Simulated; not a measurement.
Program: an electronic-structure code. Geometries: PBE0-D4/def2-TZVP. ΔE: electronic, gas phase. CBS: MP2 limit from def2 TZ/QZ plus the TZ coupled-cluster correction, frozen cores. This one scheme is used for every species. Functionals use def2-TZVPP. For Se outer-core shells are correlated without core-valence functions, which leaves a few kJ/mol of doubt a bond. Scalar relativity is left out up to krypton. Each species was taken in one conformer, which may not be the lowest.

Reaction (substitution at a C–N bond): `CN[Si](F)(F)F` + `O[SiH2][SeH]` → `C[Se][SiH2]O` + `N[Si](F)(F)F`

`CN[Si](F)(F)F`:

Z-matrix (Å, degrees):
```
C
N 1 1.451
H 1 1.091 2 109.8
H 1 1.094 2 112.5 3 -119.9
H 1 1.093 2 111.0 3 118.2
Si 2 1.670 1 125.8 3 16.4
H 2 1.007 1 114.9 3 -174.2
F 6 1.575 2 108.9 1 -170.2
F 6 1.577 2 111.1 1 -49.0
F 6 1.580 2 115.4 1 69.8
```

`O[SiH2][SeH]`:

Cartesian coordinates in Å:
```
O -0.862 -0.804 1.127
Si 0.158 -0.535 -0.130
Se -0.378 1.315 -1.353
H -1.093 -0.057 1.682
H 1.559 -0.352 0.325
H 0.016 -1.713 -1.009
H 0.600 2.147 -0.643
```

`C[Se][SiH2]O`:

Z-matrix (Å, degrees):
```
C
Se 1 1.959
H 1 1.088 2 109.8
H 1 1.088 2 110.2 3 -122.4
H 1 1.088 2 106.5 3 118.7
Si 2 2.251 1 96.6 3 59.9
O 6 1.649 2 110.4 1 -62.2
H 6 1.484 2 105.3 1 176.8
H 6 1.490 2 111.0 1 57.4
H 7 0.958 6 116.6 2 140.6
```

`N[Si](F)(F)F`:

```xyz
7

N     0.418   -0.901   -0.345
Si   -0.242    0.553    0.150
F    -0.647    0.643    1.673
F    -1.562    0.835   -0.660
F     0.799    1.710   -0.085
H    -0.149   -1.706   -0.550
H     1.383   -1.134   -0.184
```

| species | ωB97X-V energy (Eh) |
| --- | --- |
| `CN[Si](F)(F)F` | -684.54183 |
| `O[SiH2][SeH]` | -2768.49815 |
| `C[Se][SiH2]O` | -2807.81174 |
| `N[Si](F)(F)F` | -645.23820 |

(1) Work out ΔE.

Largest T1 diagnostic among the species: 0.011.

Results:

(1) ΔE = (-2807.81174) + (-645.23820) − (-684.54183) − (-2768.49815) = -0.00996 Eh = -26.1 kJ/mol. CCSD(T)/CBS gives -31.2 kJ/mol.

In def2-TZVPP, CCSD(T) changes the Hartree–Fock value by −8.2 kJ/mol (the triples alone add −1.7 kJ/mol) and MP2 changes it by −13.8 kJ/mol.

Wall times of runs on species here (7 to 10 atoms): PBE0-D4/def2-TZVPP single point (4 runs), 2.5 to 3.5 s each on 2 to 4 threads; wB97X-V/def2-TZVPP single point (4 runs), 6.5 to 15 s each on 2 to 4 threads; PBE0-D4/def2-TZVP relaxation (4 runs), 23 to 55 s each on 2 to 4 threads; CCSD(T)/def2-TZVPP single point (4 runs), 19 s to 2.7 min each on 2 to 4 threads, plus one NVIDIA H100 GPU for one of the runs; PBE0-D4/def2-TZVP vibrational analysis (3 runs), 97 s to 3 min each on 2 to 4 threads. They ran on Arm Neoverse V1 or Arm Neoverse V2 (where recorded). Some hosts and some GPUs were shared, so the times are rough. The program was a development build.
